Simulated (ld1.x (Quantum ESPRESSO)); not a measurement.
# Pseudopotential generation for gallium (Ga): TM, LDA (PZ), scalar-relativistic.

```json
{
 "Element": "Ga (Z = 31)",
 "Generator": "ld1.x (Quantum ESPRESSO) 7.5",
 "Type": "norm-conserving Troullier–Martins (Kleinman–Bylander form)",
 "Functional": "LDA (PZ)",
 "Relativity": "scalar-relativistic",
 "Frozen core": "[Ar] 3d10",
 "Valence charge": "3",
 "Reference configuration": "4s2 4p0.75 (charge +0.25)",
 "Partial waves": "4s (bound): rc 0.80 bohr; 4p (bound): rc 1.75 bohr",
 "Local potential": "all-electron potential smoothed inside 0.65 bohr (lloc = -2)",
 "Core correction": "none"
}
```

All-electron outer shells of the reference configuration (LDA (PZ), scalar-relativistic, ld1.x):

```csv
shell,level (eV),outermost node (bohr),outermost maximum (bohr)
3d,-21.25,–,0.53
4s,-10.88,0.81,1.87
4p,-4.22,0.87,2.47
```

Q: Does the generator finish with these settings?

A: No. ld1.x (Quantum ESPRESSO) 7.5 stopped with "run_pseudo: Errors in PS-KS equation": the pseudo-atom solver did not find the valence states with the expected number of nodes, which is the usual sign of a ghost state. The 4s radius of 0.80 bohr lies inside the outermost node of the all-electron wave at 0.81 bohr. Before that it printed "Warning: n=1, l=0 expected 0 nodes, found 3".

Time and hardware: the calculation behind this lasted 1.2 s of wall time on one thread (processor not recorded).
